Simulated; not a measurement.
A set of 12 reactions (group exchange), with CCSD(T)/CBS values in kJ/mol:

```
                                                                                 reaction     ΔE
               `[SeH]C1=NC1` + `C[O][GeH]([OH])[Cl]` → `C[O][GeH]([Cl])[SeH]` + `OC1=NC1`   -3.4
                                   `[BH2][GeH2][F]` + `CCCl` → `C[CH](Cl)[GeH2][F]` + BH₃    5.1
                   `Cl[CH2][AlH][SeH]` + `FCO[SiH3]` → `FCO[SiH2][SeH]` + `[AlH2][CH2]Cl`   63.5
             `O[Si](O)(Cl)[SiH](F)Cl` + `[SiH3]Cl` → `O[Si](O)(Cl)[SiH2]Cl` + `F[SiH2]Cl`   -8.9
    `[OH][GeH]([SH])[SeH]` + `[Cl][SnH2][Cl]` → `[Cl][SnH]([Cl])[SeH]` + `[OH][GeH2][SH]`  -18.4
                                      `COCCOCCOC` + `[SbH3]` → `CO[CH2][SbH2]` + `COCCOC`   -0.9
                                                        `FB1CC1` + `CC` → `CCB1CC1` + H–F  117.4
                                       `C[O][Ge][S]C` + `C=CC` → `C=CCC` + `C[S][Ge][OH]`  -57.8
                              `CB[CH2][AlH2]` + `C=CN[SiH3]` → `C=CN[SiH2][AlH2]` + `CBC`  -17.7
                        `OCO[SiH2]S` + `NC[SiH2][GeH3]` → `S[SiH2][SiH2][GeH3]` + `NCOCO`  139.6
`[OH][GeH]([SH])[SeH]` + `[NH]1[AlH][SiH2]1` → `[SeH][SiH]1[NH][AlH]1` + `[OH][GeH2][SH]`  -13.5
                                                        `BN(C)BC` + `BO` → `CBBO` + `BNC`  128.2
```

Computed with an electronic-structure code on PBE0-D4/def2-TZVP structures; ΔE is electronic, products minus reactants. CBS: MP2 limit from def2 TZ/QZ plus the TZ coupled-cluster correction, frozen cores. This one scheme is used for every species. DFT in def2-TZVPP. B3LYP here is the variant with VWN-RPA as its local correlation; programs differ in this. Elements past krypton have def2 core potentials. For Ge, Sb, Se, Sn outer-core shells are correlated without core-valence functions, which leaves a few kJ/mol of doubt a bond. Scalar relativity is left out up to krypton. Each species was taken in one conformer, which may not be the lowest.

Q: Give the mean, mean absolute and largest difference (level minus CCSD(T)/CBS, kJ/mol) for: PBE-D4, B3LYP-D4, ωB97M-V, PBE, r2SCAN, PBE0, B3LYP, SCS-MP2/def2-TZVPP, CCSD/def2-TZVPP, CCSD(T)/def2-TZVPP, MP2/def2-QZVPP, SCS-MP2/def2-QZVPP, MP2/CBS(def2), CCSD/CBS(def2). (Estimate.)

A: Computed: 
```
             level  mean  mean absolute  largest
            PBE-D4  -4.4            9.5    -23.8
          B3LYP-D4   1.3            4.9     11.8
           ωB97M-V   1.3            4.0     -8.9
               PBE  -3.8           10.3    -24.8
            r2SCAN  -0.2            6.5    -14.0
              PBE0  -2.9            8.3    -18.9
             B3LYP   2.4            7.2     20.7
SCS-MP2/def2-TZVPP   3.8            4.7     10.6
   CCSD/def2-TZVPP   2.9            3.1      7.9
CCSD(T)/def2-TZVPP   2.1            2.8      8.3
    MP2/def2-QZVPP   1.1            4.4     10.8
SCS-MP2/def2-QZVPP   2.7            4.2     12.2
     MP2/CBS(def2)   0.2            4.9     11.4
    CCSD/CBS(def2)   0.8            1.5      5.6
```

The largest T1 diagnostic in the set is 0.016, for `C=CN[SiH2][AlH2]` (customary mark 0.02).

CCSD(T)/CBS is a level of theory with its own doubt, and the functionals carry their triple-zeta basis error, so these figures describe this set and don't rank the functionals.

Wall-clock times of runs on species here (2 to 23 atoms): PBE-D4/def2-TZVPP single point (46 runs), 0.2 to 5.5 s each on 2 to 5 threads, plus one NVIDIA H100 GPU for 4 of the runs; B3LYP-D4/def2-TZVPP single point (46 runs), 0.25 to 14 s each on 2 to 5 threads, plus one NVIDIA H100 GPU for 4 of the runs; wB97M-V/def2-TZVPP single point (46 runs), 0.55 to 25 s each on 2 to 5 threads, plus one NVIDIA H100 GPU for 4 of the runs; MP2/def2-QZVPP single point (37 runs), 3 to 33 s each on 2 to 5 threads, plus one NVIDIA H100 GPU for 6 of the runs; PBE0-D4/def2-TZVP relaxation (46 runs), 0.76 s to 2.3 min each on 2 to 5 threads, plus one NVIDIA H100 GPU for 8 of the runs; PBE0-D4/def2-TZVP vibrational analysis (30 runs), 1.2 s to 3.1 min each on 2 to 4 threads, plus one NVIDIA H100 GPU for 2 of the runs. They ran on various AMD EPYC, Arm Neoverse and Intel Xeon processors (where recorded). Some hosts and some GPUs were shared, and the program was a development build.
